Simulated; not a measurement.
Results of a calculation; reference values are marked as such.
Fractional charge and spin in the 6p shell of berkelium: the spin-up occupation runs from 2 to 3 and the spin-down occupation from 2 to 3; the fullest corner is Bk2+, [Hg] 5f(up 4.5, down 4.5) 6p(up 3, down 3). Level of theory: scalar-relativistic Kohn-Sham, PBEsol, spin-polarised, spherical densities, finite nucleus; Fermi nuclear charge, rms radius of each element as measured or else 0.836 A^(1/3) + 0.57 fm (a radial shooting solver on a logarithmic mesh with Libxc functionals). Energy (eV) minus the two flat planes that join the four corners (they meet along the diagonal where the two added fractions sum to one electron); zero is where a piecewise linear energy would lie.

| down \ up | 2 | 2.25 | 2.5 | 2.75 | 3 |
|---|---|---|---|---|---|
| 2 | 0.000 | -1.159 | -1.540 | -1.151 | 0.000 |
| 2.25 | -1.159 | -1.492 | -1.058 | 0.136 | -1.096 |
| 2.5 | -1.540 | -1.058 | 0.182 | -1.007 | -1.455 |
| 2.75 | -1.151 | 0.136 | -1.007 | -1.412 | -1.086 |
| 3 | 0.000 | -1.096 | -1.455 | -1.086 | 0.000 |

Corners above the fullest one (they belong to Bk3+ and the next ion): (up 3, down 2) 43.594 eV, (up 2, down 3) 43.594 eV, (up 2, down 2) 99.906 eV. With half an added electron in each spin the energy lies 0.182 eV from the planes, and with half an added electron in spin up alone -1.540 eV. The planes are only a guide here: the flat-plane condition holds for ground states with one frontier orbital, while this shell lies below other occupied shells, so the corners above the fullest one are inner-hole states and not the ground states of those ions.

Cost: 15 timed runs behind this needed 0.32 to 0.33 s of wall time each (median 0.32 s), on one thread of Arm Neoverse V2. The hosts were shared with other jobs.
